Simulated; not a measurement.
All-electron atom: Lr53+ in [Kr] 4d10 4f4.

Method: scalar-relativistic Kohn-Sham, PBEsol, spin-polarised, spherical densities, finite nucleus; open shells are filled with parallel spins first (spin-orbit coupling, left out, can overturn this in heavy ions); Fermi nuclear charge, rms radius 5.95 fm (estimated from 0.836 A^(1/3) + 0.57 fm); computed with a radial shooting solver on a logarithmic mesh with Libxc functionals.

Energy parts (eV):
total: -967033.84
kinetic: 1213940.52
electron-nucleus: -2376703.52
Hartree: 208364.07
exchange-correlation: -12634.91

Orbitals (lengths in bohr, moments of r in powers of bohr; r(max) is where P^2 peaks; r(90%) holds 90 % of the orbital's charge):
orbital  occ.  eigenvalue (eV)  r(90%)      <r>      <r^2>    r(max)
1s up       1        -156301.3  0.0215  0.01143  0.0001869  0.006495
1s down     1        -156301.3  0.0215  0.01143  0.0001869  0.006495
2s up       1        -32667.17  0.0753  0.04791   0.002748   0.04016
2s down     1        -32666.80  0.0753  0.04791   0.002748   0.04016
2p up       3        -26419.32  0.0760  0.04633   0.002640   0.03566
2p down     3        -26418.94  0.0760  0.04633   0.002639   0.03566
3s up       1        -10411.86   0.182   0.1236    0.01751    0.1146
3s down     1        -10403.92   0.182   0.1235    0.01750    0.1145
3p up       3        -8711.858   0.195   0.1302    0.01969    0.1202
3p down     3        -8703.012   0.195   0.1301    0.01967    0.1201
3d up       5        -7503.847   0.184   0.1191    0.01652   0.09882
3d down     5        -7496.865   0.183   0.1190    0.01649   0.09875
4s up       1        -4472.133   0.362   0.2547    0.07311    0.2481
4s down     1        -4460.981   0.362   0.2549    0.07322    0.2482
4p up       3        -3880.019   0.393   0.2745    0.08537    0.2679
4p down     3        -3870.037   0.393   0.2748    0.08553    0.2680
4d up       5        -3406.180   0.403   0.2761    0.08729    0.2660
4d down     5        -3396.189   0.403   0.2765    0.08751    0.2661
4f up       4        -2986.444   0.379   0.2548    0.07355    0.2190
4f down     0        -2974.132   0.380   0.2552    0.07383    0.2193
5s up       0        -2444.749   0.627   0.4512     0.2274    0.4588
5s down     0        -2439.717   0.627   0.4518     0.2280    0.4594
5p up       0        -2192.326   0.676   0.4850     0.2636    0.4963
5p down     0        -2188.012   0.677   0.4857     0.2643    0.4970

The highest occupied level is 4f up at -2986.4 eV. The density falls to 0.001 e/bohr^3 at r = 0.82 bohr. The spin density at the nucleus is -187.7 e/bohr^3 (1s 0.3, 2s -50.6, 3s -419.3, 4s 281.9). For comparison, the ionisation energy in NIST's Atomic Spectra Database is 2960 eV (theoretical). In exact Kohn-Sham theory the highest level is minus the ionisation energy, but local and semilocal functionals leave it too shallow, through self-interaction and a potential that decays too fast; potentials with the right tail come closer. The electron density at the nucleus is 1.776e+07 e/bohr^3 (large components only).

The calculation behind this needed 0.22 s on one thread (processor not recorded).
